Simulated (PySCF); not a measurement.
Cartesian coordinates in Å; atom numbers follow the order of the lines, from 1:
```xyz
18

Ta   -0.0164   -0.0228    0.0895
N     0.3296   -0.2340    1.8122
H     0.5328   -0.3493    2.7964
O     1.3860   -0.8479   -0.9187
Si    2.8520   -1.6271   -1.0740
H     2.9449   -2.7423   -0.0859
H     3.9623   -0.6585   -0.8334
H     2.9623   -2.1743   -2.4570
O    -0.0909    1.8512   -0.2859
Si    0.0244    3.4821    0.0365
H     0.2193    3.7023    1.5002
H    -1.2294    4.1567   -0.4089
H     1.1850    4.0476   -0.7121
O    -1.6966   -0.8570   -0.2855
Si   -3.0522   -1.7324    0.1359
H    -3.1079   -1.9050    1.6180
H    -2.9944   -3.0707   -0.5213
H    -4.2672   -1.0017   -0.3282
```

Geometry: PBE0-D3(BJ)/def2-SVP; GIAO shifts from PySCF 2.14.0 with density-fitted response routines, gas phase, scalar relativity only through the core potential, averaged over equivalent atoms.

At PBE0/pcSseg-1 (def2-TZVP on Ta) (230 basis functions, 3.3 min wall time (2.6 min CPU) on 1 thread of an AMD EPYC, shared host):
| atoms | δ (ppm) |
| --- | --- |
| N2 | 298.5 |
| H6/H7/H8/H11/H12/H13/H16/H17/H18 | 5.15 |
| H3 | 3.75 |
| O4/O9/O14 | 187.0 |
| Si5/Si10/Si15 | -25.7 |

δ = σ(ref) − σ, references computed at the same level: NH3 for $^{15}$N (σ = 265.67 ppm); $^{1}$H (σ = 31.27 ppm) and $^{29}$Si (σ = 351.99 ppm) vs TMS; H2O for $^{17}$O (σ = 334.56 ppm).

Predict the values at B3LYP/pcSseg-1 (def2-TZVP on Ta) on the same geometry.

## Answers


| atoms | δ at B3LYP/pcSseg-1 (def2-TZVP on Ta) | change |
| --- | --- | --- |
| N2 | 298.8 | +0.3 |
| H6/H7/H8/H11/H12/H13/H16/H17/H18 | 5.06 | -0.09 |
| H3 | 3.74 | -0.01 |
| O4/O9/O14 | 194.7 | +7.7 |
| Si5/Si10/Si15 | -32.4 | -6.7 |

References, each an isolated molecule treated in the same way: $^{15}$N (σref 263.54) against NH3; TMS for $^{1}$H (σref 31.38), $^{29}$Si (σref 337.86); $^{17}$O (σref 334.04) vs H2O.

The largest change is at O4/O9/O14 (oxygen bonded to Si, Ta). Cost: 230 basis functions, 2.1 min wall time (98 s CPU) on 1 thread of an AMD EPYC, shared host.

Ta is described by an effective core potential, so it has no shielding of its own here; spin–orbit effects on the atoms bonded to it, which can be large, are absent, and the values of these neighbours are rough. Experimental scales use liquid or dissolved standards, which lie at an offset from isolated NH3 (liquid NH3: subtract about 20 ppm) and H2O (liquid H2O: subtract about 36 ppm). Unscaled 15N shifts of sp2 nitrogen come out 20 to 40 ppm too high even then.
